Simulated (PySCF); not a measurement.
Geometry (Å), X unknown:
```json
{"atom": "X1", "x": "0.08", "y": "0.25", "z": "-1.38"}
{"atom": "C2", "x": "0.06", "y": "-0.96", "z": "0.81"}
{"atom": "S3", "x": "0.50", "y": "-2.66", "z": "0.84"}
{"atom": "C4", "x": "-1.26", "y": "-0.49", "z": "0.58"}
{"atom": "C5", "x": "-1.23", "y": "0.93", "z": "0.63"}
{"atom": "C6", "x": "0.10", "y": "1.33", "z": "0.87"}
{"atom": "C7", "x": "0.90", "y": "0.17", "z": "0.98"}
{"atom": "H8", "x": "1.81", "y": "-2.47", "z": "0.60"}
{"atom": "H9", "x": "-2.13", "y": "-1.11", "z": "0.40"}
{"atom": "H10", "x": "-2.08", "y": "1.59", "z": "0.47"}
{"atom": "H11", "x": "0.46", "y": "2.36", "z": "0.93"}
{"atom": "H12", "x": "1.98", "y": "0.14", "z": "1.16"}
{"atom": "Cl13", "x": "2.28", "y": "-0.42", "z": "-1.92"}
{"atom": "Cl14", "x": "-0.16", "y": "2.40", "z": "-2.31"}
{"atom": "Cl15", "x": "-1.35", "y": "-1.14", "z": "-2.62"}
```

Total charge 0, multiplicity 1, PBE0-D3(BJ)/def2-SVP geometry.

GIAO shieldings of the other atoms, PBE0, x2c-TZVPall-2c with free s on X and pcSseg-1 elsewhere, two-component X2C with screened spin–orbit coupling, gas phase (PySCF).

```json
{"atoms": "C2", "spin-free (ppm)": "54.5", "with spin–orbit (ppm)": "56.8"}
{"atoms": "C4/C7", "spin-free (ppm)": "65.4", "with spin–orbit (ppm)": "65.6"}
{"atoms": "C5/C6", "spin-free (ppm)": "63.5", "with spin–orbit (ppm)": "63.6"}
{"atoms": "H8", "spin-free (ppm)": "27.39", "with spin–orbit (ppm)": "27.83"}
{"atoms": "H9/H12", "spin-free (ppm)": "24.85", "with spin–orbit (ppm)": "24.83"}
{"atoms": "H10/H11", "spin-free (ppm)": "24.83", "with spin–orbit (ppm)": "24.84"}
```

The difference holds spin–orbit coupling.

Task: What is X, and roughly what is its own shielding with spin–orbit coupling?

Result: X is zirconium (Zr); σ = 1740 ppm at X1. The compound is Zr(C5H4SH)Cl3, C₅H₅Cl₃SZr.

Of two timed runs behind this (inputs of 15 atoms), the shorter took 2.7 min of wall time and the longer 12 min, on one thread of Intel Xeon Platinum 8375C. The hosts were shared with other jobs, which can slow a run.
